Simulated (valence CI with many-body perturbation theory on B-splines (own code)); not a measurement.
## E1 transitions of Db24+

Level of theory: configuration interaction combined with many-body perturbation theory (CI+MBPT): three valence electrons over a frozen Dirac-Fock core [Xe] 4f14 5d10, radial functions for each j: 8 s, 8 p, 9 d, 9 f, 6 g, 3 h, 2 i, with the one-electron correlation potential Σ1 (screened to all orders), the two-electron term Σ2, the three-electron term Σ3, Breit, model QED; selected single and double excitations, second order for the rest (own B-spline code, finite nucleus).

No measured levels were compared; by estimate terms of the open shell hold to a few per cent of their energy, and close levels can change places; configurations with another count of f electrons can be misplaced by thousands of cm⁻¹. Core correlation moves these levels by up to 13000 cm⁻¹, and in measured spectra 5 to 20 % of such shifts remained as error; rates that hang on mixing are uncertain with them. The start configuration was taken from a lighter ion of the sequence.

Lines 201 to 225 of 225 in falling wavelength, among levels below 238980 cm⁻¹, chosen from the strongest by gf and those to the six lowest levels. Wavelengths and rates use the calculated energies, so an error of 2000 cm⁻¹ moves a line at 63.99 nm by 1.3 % and its rate by three times that or more. Electric multipoles are in the length gauge, E1 and E2 with the static RPA response of the core. Weak lines are less certain than strong ones. Lines between different terms over intervals too small for the method are left out, as are lines whose strength nearly cancels. Where a level lies close to another of its J and parity, the split of strength between their lines is uncertain. The highest levels of a list are the least certain.

Levels are named by their leading jj configuration (3d3/2^4 stands for four electrons in 3d with j = 3/2), which in mixed levels can hold well under half, so a name can repeat and another be missing. Letters in brackets count levels of one name in rising energy.

| λ vac (nm) | Upper | Lower | A (s⁻¹) | S (a.u.) with core polarisation | S without |
| --- | --- | --- | --- | --- | --- |
| 63.99 | (5f5/2 5f7/2^2) J=9/2 [b] | (5f5/2^2 6s) J=9/2 | 1.51e+05 | 1.96e-04 | 2.87e-04 |
| 63.83 | (5f5/2 5f7/2^2) J=7/2 [b] | (5f5/2^2 6s) J=9/2 | 3.63e+04 | 3.73e-05 | 5.69e-05 |
| 62.82 | (5f5/2 5f7/2^2) J=11/2 [b] | (5f5/2^2 6s) J=9/2 | 3.79e+04 | 5.56e-05 | 8.37e-05 |
| 62.61 | (5f5/2 5f7/2^2) J=5/2 [b] | (5f5/2^2 6s) J=5/2 | 3.73e+05 | 2.71e-04 | 4.01e-04 |
| 62.49 | (5f5/2 5f7/2^2) J=9/2 [c] | (5f5/2 5f7/2 6s) J=11/2 [a] | 4.25e+05 | 5.12e-04 | 7.67e-04 |
| 62.40 | (5f5/2 5f7/2^2) J=3/2 [b] | (5f5/2^2 6s) J=3/2 | 3.91e+05 | 1.88e-04 | 2.79e-04 |
| 61.90 | (5f5/2 5f7/2^2) J=5/2 [a] | (5f5/2^2 6s) J=7/2 | 1.61e+03 | 1.13e-06 | 1.60e-06 |
| 61.24 | (5f7/2^3) J=11/2 | (5f5/2 5f7/2 6s) J=11/2 [a] | 3.71e+04 | 5.04e-05 | 7.36e-05 |
| 60.86 | (5f5/2 5f7/2^2) J=9/2 [b] | (5f5/2^2 6s) J=7/2 | 1.07e+05 | 1.19e-04 | 1.79e-04 |
| 60.72 | (5f5/2 5f7/2^2) J=7/2 [b] | (5f5/2^2 6s) J=7/2 | 1.52e+04 | 1.34e-05 | 2.04e-05 |
| 60.27 | (5f5/2 5f7/2^2) J=5/2 [b] | (5f5/2^2 6s) J=3/2 | 2.23e+05 | 1.45e-04 | 2.18e-04 |
| 57.63 | (5f5/2 5f7/2^2) J=7/2 [c] | (5f5/2^2 6s) J=5/2 | 4.41e+03 | 3.33e-06 | 4.47e-06 |
| 55.82 | (5f5/2 5f7/2^2) J=7/2 [d] | (5f5/2^2 6s) J=5/2 | 4.08e+04 | 2.80e-05 | 4.08e-05 |
| 55.77 | (5f5/2 5f7/2^2) J=5/2 [b] | (5f5/2^2 6s) J=7/2 | 6.13e+04 | 3.15e-05 | 4.56e-05 |
| 55.35 | (5f7/2^3) J=9/2 | (5f5/2^2 6s) J=9/2 | 5.17e+03 | 4.32e-06 | 6.42e-06 |
| 54.02 | (5f7/2^3) J=3/2 | (5f5/2^2 6s) J=5/2 | 6.33e+04 | 1.97e-05 | 2.94e-05 |
| 54.02 | (5f5/2 5f7/2^2) J=7/2 [c] | (5f5/2^2 6s) J=9/2 | 1.25e+05 | 7.76e-05 | 1.17e-04 |
| 53.00 | (5f7/2^3) J=9/2 | (5f5/2^2 6s) J=7/2 | 2.55e+04 | 1.87e-05 | 2.79e-05 |
| 52.43 | (5f5/2 5f7/2^2) J=7/2 [d] | (5f5/2^2 6s) J=9/2 | 3.21e+06 | 1.82e-03 | 2.71e-03 |
| 52.28 | (5f7/2^3) J=3/2 | (5f5/2^2 6s) J=3/2 | 2.26e+01 | 6.38e-09 | 1.51e-08 |
| 51.78 | (5f5/2 5f7/2^2) J=7/2 [c] | (5f5/2^2 6s) J=7/2 | 4.48e+04 | 2.46e-05 | 3.73e-05 |
| 51.58 | (5f5/2 5f7/2^2) J=9/2 [c] | (5f5/2^2 6s) J=9/2 | 1.09e+05 | 7.41e-05 | 1.10e-04 |
| 50.73 | (5f7/2^3) J=11/2 | (5f5/2^2 6s) J=9/2 | 1.66e+04 | 1.29e-05 | 1.94e-05 |
| 50.31 | (5f5/2 5f7/2^2) J=7/2 [d] | (5f5/2^2 6s) J=7/2 | 6.47e+05 | 3.25e-04 | 4.89e-04 |
| 49.54 | (5f5/2 5f7/2^2) J=9/2 [c] | (5f5/2^2 6s) J=7/2 | 5.20e+04 | 3.12e-05 | 4.67e-05 |

The run behind this took 2.9 min (wall time) on one thread of Arm Neoverse V1. The host was shared with other jobs, which can slow a run.
